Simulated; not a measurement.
Basis-set extrapolation for `FCOC(F)(F)F` (PBE0-D4/def2-TZVP geometry, frozen core). Multiplicity 1, RHF reference.

|  | def2-TZVPP | def2-QZVPP |
| --- | --- | --- |
| HF | -549.773702 | -549.797534 |
| MP2 correlation | -1.541696 | -1.678931 |
| CCSD(T) correlation | -1.604866 | not run |

Energies in hartree. Use E(X) = E(∞) + A·exp(−7.88·√X) for Hartree–Fock and E(X) = E(∞) + B·X^(−2.97) for correlation, with X = 3 and 4, and add CCSD(T) minus MP2 of the smaller set to the MP2 limit.

What is the CCSD(T) energy at the basis-set limit?

HF limit: -549.797534 + (-0.023832) × 0.13774 = -549.80082. MP2 limit: -1.678931 + (-0.137235) × 0.74074 = -1.78059. Higher-order term: -1.604866 − (-1.541696) = -0.06317. Total: -551.64458 hartree, 698.4 kJ/mol below CCSD(T)/def2-TZVPP.

Wall times of runs on this molecule (9 atoms): PBE0-D4/def2-TZVPP single point, 2.6 s; CCSD(T)/def2-TZVPP single point, 5 min. They ran on 4 threads of Arm Neoverse V1. The hosts were shared with other jobs. The program was a development build.
